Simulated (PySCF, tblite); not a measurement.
Isomers of C4H11N2Si (doublet state), one GFN2-xTB conformer each. Single-point energies are computed at B3LYP/pcH-1 (PySCF, gas phase, no added dispersion term), electronic only. GFN2-xTB treats the open shell by occupation alone, and not every SCF solution was tested for stability.

```csv
SMILES,GFN2-xTB relative energy (kcal/mol)
C=C[C@H](C)N[SiH]N,23.5
[CH2][C@H](C=C)N[SiH2]N,37.8
C=C[C](C)N[SiH2]N,0.0
[H]/[C]=C\[C@@H](C)N[SiH2]N,39.2
C=C[C@H](C)[N][SiH2]N,27.6
C=C[C@H](C)N[SiH2][NH],32.7
```

Conformers: `[CH2:1]=[CH:2][C@H:3]([CH3:4])[NH:5][SiH:6][NH2:7]` (doublet state) with C1–C2–C3–C4 -122°, C2–C3–N5–Si6 77°, C3–N5–Si6–N7 -177°, N5–Si6–N7–H -46° and 180°; `[CH2:1][C@H:2]([CH:3]=[CH2:4])[NH:5][SiH2:6][NH2:7]` (doublet state) with H–C1–C2–C3 -86° and 81°, C1–C2–C3–C4 100°, C1–C2–N5–Si6 -59°, C2–N5–Si6–N7 -178°, N5–Si6–N7–H -51° and 176°; `[CH2:1]=[CH:2][C:3]([CH3:4])[NH:5][SiH2:6][NH2:7]` (doublet state) with C1–C2–C3–C4 180°, C2–C3–N5–Si6 -174°, C3–N5–Si6–N7 -178°, N5–Si6–N7–H -170° and 56°; `[H]/[C:1]=[CH:2]\[C@@H:3]([CH3:4])[NH:5][SiH2:6][NH2:7]` (doublet state) with C1–C2–C3–C4 121°, C2–C3–N5–Si6 79°, C3–N5–Si6–N7 -179°, N5–Si6–N7–H 174° and -52°; `[CH2:1]=[CH:2][C@H:3]([CH3:4])[N:5][SiH2:6][NH2:7]` (doublet state) with C1–C2–C3–C4 -126°, C2–C3–N5–Si6 76°, C3–N5–Si6–N7 -128°, N5–Si6–N7–H 51° and -81°; `[CH2:1]=[CH:2][C@H:3]([CH3:4])[NH:5][SiH2:6][NH:7]` (doublet state) with C1–C2–C3–C4 -113°, C2–C3–N5–Si6 73°, C3–N5–Si6–N7 -43°, N5–Si6–N7–H 120°.

**Question.** What does B3LYP/pcH-1 give for the same structures?

**Answer.** 
```tsv
SMILES	B3LYP/pcH-1 E (Eh)	B3LYP/pcH-1 (kcal/mol)	GFN2-xTB (kcal/mol)	point group
C=C[C](C)N[SiH2]N	-558.08226	0.0	0.0	–
C=C[C@H](C)N[SiH]N	-558.05455	17.4	23.5	C1
[CH2][C@H](C=C)N[SiH2]N	-558.03363	30.5	37.8	C1
C=C[C@H](C)[N][SiH2]N	-558.03035	32.6	27.6	C1
[H]/[C]=C\[C@@H](C)N[SiH2]N	-558.02112	38.4	39.2	C1
C=C[C@H](C)N[SiH2][NH]	-558.01538	42.0	32.7	C1
```

Both levels put the same isomer lowest; measured from each level's own lowest isomer, the values differ by up to 9.3 kcal/mol (C=C[C@H](C)N[SiH2][NH]: 32.7 against 42.0). Neighbours under 5.0 kcal/mol apart ([CH2][C@H](C=C)N[SiH2]N and C=C[C@H](C)[N][SiH2]N; [H]/[C]=C\[C@@H](C)N[SiH2]N and C=C[C@H](C)N[SiH2][NH]) can change places with a better method, another conformer or zero-point energy.

**Question.** What happens when harmonic zero-point energies from GFN2-xTB frequencies are added?

**Answer.** 
```csv
SMILES,ZPE (kcal/mol),electronic (kcal/mol),with ZPE (kcal/mol)
C=C[C](C)N[SiH2]N,89.2,0.0,0.0
C=C[C@H](C)N[SiH]N,91.7,17.4,19.9
[CH2][C@H](C=C)N[SiH2]N,87.6,30.5,29.0
C=C[C@H](C)[N][SiH2]N,88.6,32.6,32.0
[H]/[C]=C\[C@@H](C)N[SiH2]N,88.9,38.4,38.0
C=C[C@H](C)N[SiH2][NH],88.9,42.0,41.7
```

The zero-point energies span 4.1 kcal/mol. The order is unchanged.

Wall time of the runs with 18 atoms in the input: PySCF (6 runs), 78 s to 3.5 min each. They ran on one thread of various AMD EPYC and Arm Neoverse processors. The hosts were shared with other jobs.
